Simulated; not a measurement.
All-electron atom: the radon ion Rn+ in [Hg] 6p5 (the NIST ground configuration). Method: scalar-relativistic Kohn-Sham, LDA (Slater exchange, Perdew-Wang correlation), spin-polarised, spherical densities, finite nucleus; open shells are filled with parallel spins first (spin-orbit coupling, left out, can overturn this in heavy ions); Fermi nuclear charge, rms radius 5.6915 fm; computed with a radial shooting solver on a logarithmic mesh with Libxc functionals.

Local quantities along the radius. ELF = 1/(1 + alpha^2) is the electron localisation function; alpha = (tau - tau_W)/tau_unif compares the Pauli kinetic energy density with that of the uniform gas (summed over spins). tau is taken from the large components.

```
   r/bohr * ELF (the largest magnitude, 1, reaches the edge; | marks zero)
 0.000915 |                                                      *
  0.00124 |                                                      *
 0.001681 |                                                      *
  0.00226 |                                                      *
 0.003062 |                                                      *
 0.004117 |                                                      *
  0.00558 |                                                      *
 0.007502 |                                                     *
  0.01017 |                                                 *
  0.01378 |                                    *
  0.01853 |                    *
  0.02511 |                    *
  0.03376 |                                 *
  0.04575 |                                        *
    0.062 |                              *
  0.08336 |                  *
    0.113 |                                *
   0.1519 |                                     *
   0.2059 |                 *
    0.279 |                           *
   0.3751 |                                      *
   0.5084 |                      *
   0.6835 |                      *
   0.9263 |                                   *
    1.245 |                       *
    1.688 |                      *
    2.287 |                                     *
    3.075 |                                  *
    4.168 |            *
    5.604 |*
    7.595 *
```

On this mesh the ELF has minima near r = 0.022, 0.083, 0.24, 0.59, 1.4 bohr, which separate the shells, and maxima near 0.046 (0.74), 0.13 (0.70), 0.38 (0.71), 0.93 (0.66), 2.6 (0.71).

The run behind this took 0.38 s (wall time) on one thread (processor not recorded).
